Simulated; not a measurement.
`F[C]1([InH2])C=N1` + `O[Si](O)(O)O` → `O[Si](O)(O)[O][InH2]` + `FC1C=N1`  (ligand exchange at the In–C bond)

Gas-phase electronic energies from the program, PBE0-D4/def2-TZVP geometries. CCSD(T)/CBS adds triple-zeta CCSD(T) − MP2 to the extrapolated MP2 energy (def2 sets, frozen cores). This one scheme is used for every species. Functionals use def2-TZVPP. B3LYP here is the variant with VWN-RPA as its local correlation; programs differ in this. Elements past krypton have def2 core potentials. For In outer-core shells are correlated without core-valence functions, which leaves a few kJ/mol of doubt a bond. Each species was taken in one conformer, which may not be the lowest. Close contacts that the SMILES don't draw, and that count in the energies: In···O 2.42 Å in `O[Si](O)(O)[O][InH2]`.

CCSD(T)/CBS gives -111.4 kJ/mol.

Problem. Another level gave -107.5 kJ/mol. Which?
A. revPBE/def2-TZVPP
B. BLYP-D4/def2-TZVPP
C. B3LYP-D4/def2-TZVPP
D. r2SCAN0-D4/def2-TZVPP

Solution. D. r2SCAN0-D4 -107.5, B3LYP-D4 -99.9, revPBE -88.5, BLYP-D4 -95.3 kJ/mol.

Largest T1 diagnostic among the species: 0.014.

From BLYP to BHLYP (50 % exact exchange), in def2-TZVPP and without D4, ΔE moves by −12.4 kJ/mol. At CCSD(T), def2-SVP lies −14.4 kJ/mol from the extrapolated value and def2-TZVPP +5.9 kJ/mol.

CCSD(T)/CBS has its own doubt, a few kJ/mol and more with outer-core shells, so smaller differences from it don't rank the levels.

Wall times of runs on species here (6 to 11 atoms): BLYP-D4/def2-TZVPP single point (4 runs), 1.2 to 3.9 s each; r2SCAN0-D4/def2-TZVPP single point (4 runs), 2.7 to 8.5 s each; PBE0-D4/def2-TZVP relaxation (4 runs), 13 to 85 s each; PBE0-D4/def2-TZVP vibrational analysis (4 runs), 44 s to 4.1 min each. They ran on 2 to 4 threads of Arm Neoverse V1 or Arm Neoverse V2 (where recorded). Some hosts were shared, and the program was a development build.
